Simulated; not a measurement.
SnHEt3 (C6H16Sn) was relaxed with r2SCAN-D4 (def2-SVP) in these states: charge +1 doublet, neutral singlet. The geometries follow in no particular order.

In the def2 sets Sn takes a core potential; there is no spin–orbit coupling.

A:

```xyz
23

Sn    0.0324    0.3532   -0.0311
H     0.1801    2.0722   -0.1854
C    -2.0814   -0.1637    0.0268
C    -2.8518    0.2813   -1.2141
H    -2.5079    0.2873    0.9390
H    -2.1451   -1.2575    0.1614
H    -3.9199    0.0074   -1.1552
H    -2.8060    1.3740   -1.3544
H    -2.4523   -0.1794   -2.1330
C     1.0075   -0.2692    1.8130
C     0.4170    0.3804    3.0623
H     2.0815   -0.0354    1.7164
H     0.9319   -1.3693    1.8653
H     0.9309    0.0472    3.9811
H     0.4965    1.4798    3.0286
H    -0.6516    0.1374    3.1859
C     0.9922   -0.5853   -1.7449
C     2.4676   -0.2206   -1.8912
H     0.4227   -0.2952   -2.6444
H     0.8629   -1.6759   -1.6330
H     2.9270   -0.7095   -2.7683
H     2.6103    0.8657   -2.0155
H     3.0556   -0.5248   -1.0092
```

B:

Cartesian coordinates in Å:
```
Sn -0.3177 -0.0573 0.4706
H -0.4125 0.7685 1.9740
C -1.9531 0.3365 -0.8877
C -2.4710 1.7677 -0.8596
H -2.7257 -0.3857 -0.5617
H -1.6257 0.0170 -1.8906
H -3.3480 1.8595 -1.5206
H -2.7889 2.0799 0.1470
H -1.7247 2.4921 -1.2227
C 0.7615 -1.9361 0.4853
C -0.1311 -3.0296 1.0719
H 1.6721 -1.7769 1.0841
H 1.0613 -2.1545 -0.5519
H 0.4272 -3.9817 1.0879
H -0.4335 -2.8218 2.1105
H -1.0393 -3.2049 0.4738
C 1.3958 1.3620 -0.6319
C 2.6119 1.3700 0.2071
H 0.7224 2.2324 -0.5942
H 1.4160 0.8301 -1.5935
H 3.3280 2.0865 -0.2571
H 2.4407 1.7444 1.2281
H 3.1343 0.4018 0.2311
```

Task: Judge from the bond lengths which geometry belongs to which state (an estimate).

Result: A is the neutral singlet (Sn1–C17 2.177 Å, C17–C18 1.527 Å, Sn1–C3 2.177 Å); B is the charge +1 doublet (Sn1–C17 2.483 Å, C17–C18 1.477 Å, Sn1–C3 2.162 Å).

Timing: of two timed runs behind this (r2SCAN-D4/def2-SVP relaxation; inputs of 23 atoms), the shorter took 12 s of wall time and the longer 28 s, on one NVIDIA H100 GPU, with 2 threads of AMD EPYC 7R13. Launch command: `dft run in.yaml --threads 2 --pin off --events-out ev --progress --plain --max-ram 32768MiB --backend cuda --devices 0, --max-vram 18GiB`. The hosts and some GPUs were shared, and the program was a development build.
